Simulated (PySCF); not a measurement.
Isomers of C5H13OP.

All values: PBE0/pcSseg-1 (PySCF) at GFN2-xTB geometries, gas phase, one conformer each.

Task: Rank by HOMO–LUMO gap, highest first.
A. `[CH3:1][CH2:2][P:3]([CH3:4])[CH2:5][O:6][CH3:7]` with C1–C2–P3–C4 -78°, C2–P3–C5–O6 50°, P3–C5–O6–C7 179°
B. `[CH3:1][CH:2]([CH3:3])[CH2:4][P@@H:5]([CH3:6])=[O:7]` with C1–C2–C4–P5 175°, C2–C4–P5–C6 -170°
C. `C[P@@H](=O)C(C)(C)C`
D. `[CH3:1][CH2:2][CH2:3][P:4]([CH3:5])[CH2:6][OH:7]` with C1–C2–C3–P4 -177°, C2–C3–P4–C5 -81°, C3–P4–C6–O7 -70°, P4–C6–O7–H -59°
E. `[CH3:1][CH2:2][P@H:3](=[O:4])[CH:5]([CH3:6])[CH3:7]` with C1–C2–P3–O4 -57°, C2–P3–C5–C6 -169°
F. `[CH2:1]=[P:2]([CH3:3])([CH3:4])[CH2:5][O:6][CH3:7]` with C1–P2–C5–O6 180°, P2–C5–O6–C7 180°

Result: B (8.71 eV), E (8.58 eV), C (8.45 eV), A (7.79 eV), D (7.44 eV), F (6.29 eV).

Task: Rank by the highest IAO charge on any atom, lowest value first.
A. `CC([P@@H](C)=O)(C)C`
B. `[CH3:1][CH2:2][CH2:3][P:4]([CH3:5])([CH3:6])=[O:7]` with C1–C2–C3–P4 -172°, C2–C3–P4–C5 177°
C. `[CH3:1][CH2:2][P:3]([CH3:4])[CH2:5][O:6][CH3:7]` with C1–C2–P3–C4 -78°, C2–P3–C5–O6 50°, P3–C5–O6–C7 179°
D. `[CH3:1][CH2:2][CH2:3][P:4]([CH3:5])[CH2:6][OH:7]` with C1–C2–C3–P4 -177°, C2–C3–P4–C5 -81°, C3–P4–C6–O7 -70°, P4–C6–O7–H -59°
E. `[CH3:1][C:2]([CH3:3])([CH3:4])[PH:5][CH2:6][OH:7]` with C2–P5–C6–O7 75°, P5–C6–O7–H 58°
F. `[CH2:1]=[P:2]([CH3:3])([CH3:4])[CH2:5][O:6][CH3:7]` with C1–P2–C5–O6 180°, P2–C5–O6–C7 180°

Result: E (+0.348 e), D (+0.453 e), C (+0.475 e), F (+1.189 e), A (+1.403 e), B (+1.537 e).

Task: Rank by LUMO energy, highest first.
A. `[CH3:1][C:2]([CH3:3])([CH3:4])[PH:5][CH2:6][OH:7]` with C2–P5–C6–O7 75°, P5–C6–O7–H 58°
B. `[CH2:1]=[P:2]([CH3:3])([CH3:4])[CH2:5][O:6][CH3:7]` with C1–P2–C5–O6 180°, P2–C5–O6–C7 180°
C. `[CH3:1][O:2][CH2:3][CH2:4][P:5]([CH3:6])[CH3:7]` with C1–O2–C3–C4 172°, O2–C3–C4–P5 -41°, C3–C4–P5–C6 97°
D. `[CH3:1][CH2:2][P:3]([CH3:4])[CH2:5][O:6][CH3:7]` with C1–C2–P3–C4 -78°, C2–P3–C5–O6 50°, P3–C5–O6–C7 179°
E. `[CH3:1][CH2:2][CH2:3][P:4]([CH3:5])([CH3:6])=[O:7]` with C1–C2–C3–P4 -172°, C2–C3–P4–C5 177°
F. `[CH3:1][CH2:2][CH2:3][P:4]([CH3:5])[CH2:6][OH:7]` with C1–C2–C3–P4 -177°, C2–C3–P4–C5 -81°, C3–P4–C6–O7 -70°, P4–C6–O7–H -59°

Result: C (1.43 eV), D (1.27 eV), B (1.13 eV), E (0.98 eV), F (0.80 eV), A (0.55 eV).

All values together:

```
             SMILES  μ (D)  HOMO (eV)  LUMO (eV)  lowest IAO charge (e)  highest IAO charge (e)  lowest Hirshfeld charge (e)  highest Hirshfeld charge (e)
  CC(C)C[P@@H](C)=O   3.75      -7.58       1.13             -0.931 (O)              +1.420 (P)                   -0.405 (O)                    +0.415 (P)
          CCCP(C)CO   1.20      -6.63       0.80             -0.613 (C)              +0.453 (P)                   -0.229 (O)                    +0.161 (H)
        CC(C)(C)PCO   0.74      -6.87       0.55             -0.540 (O)              +0.348 (H)                   -0.221 (O)                    +0.163 (H)
       CCCP(C)(C)=O   3.94      -7.41       0.98             -0.938 (O)              +1.537 (P)                   -0.414 (O)                    +0.442 (P)
   CC[P@H](=O)C(C)C   3.77      -7.51       1.07             -0.931 (O)              +1.399 (P)                   -0.398 (O)                    +0.412 (P)
          CCP(C)COC   1.60      -6.52       1.27             -0.611 (C)              +0.475 (P)                   -0.171 (C)                    +0.137 (P)
          COCCP(C)C   1.58      -6.19       1.43             -0.617 (C)              +0.509 (P)                   -0.175 (C)                    +0.142 (P)
C[P@@H](=O)C(C)(C)C   3.94      -7.44       1.01             -0.932 (O)              +1.403 (P)                   -0.404 (O)                    +0.412 (P)
       C=P(C)(C)COC   3.65      -5.16       1.13             -0.924 (C)              +1.189 (P)                   -0.335 (C)                    +0.368 (P)
```

Conformers: `[CH3:1][CH:2]([CH3:3])[CH2:4][P@@H:5]([CH3:6])=[O:7]` with C1–C2–C4–P5 175°, C2–C4–P5–C6 -170°; `[CH3:1][CH2:2][CH2:3][P:4]([CH3:5])[CH2:6][OH:7]` with C1–C2–C3–P4 -177°, C2–C3–P4–C5 -81°, C3–P4–C6–O7 -70°, P4–C6–O7–H -59°; `[CH3:1][C:2]([CH3:3])([CH3:4])[PH:5][CH2:6][OH:7]` with C2–P5–C6–O7 75°, P5–C6–O7–H 58°; `[CH3:1][CH2:2][CH2:3][P:4]([CH3:5])([CH3:6])=[O:7]` with C1–C2–C3–P4 -172°, C2–C3–P4–C5 177°; `[CH3:1][CH2:2][P@H:3](=[O:4])[CH:5]([CH3:6])[CH3:7]` with C1–C2–P3–O4 -57°, C2–P3–C5–C6 -169°; `[CH3:1][CH2:2][P:3]([CH3:4])[CH2:5][O:6][CH3:7]` with C1–C2–P3–C4 -78°, C2–P3–C5–O6 50°, P3–C5–O6–C7 179°; `[CH3:1][O:2][CH2:3][CH2:4][P:5]([CH3:6])[CH3:7]` with C1–O2–C3–C4 172°, O2–C3–C4–P5 -41°, C3–C4–P5–C6 97°; `[CH2:1]=[P:2]([CH3:3])([CH3:4])[CH2:5][O:6][CH3:7]` with C1–P2–C5–O6 180°, P2–C5–O6–C7 180°.

Cost: 9 timed runs behind this (PBE0/pcSseg-1 NMR shielding; inputs of 20 atoms) needed 31 s to 2.3 min of wall time each (median 91 s), on one thread of Arm Neoverse N1 or Arm Neoverse V1 (where recorded). Some hosts were shared with other jobs.
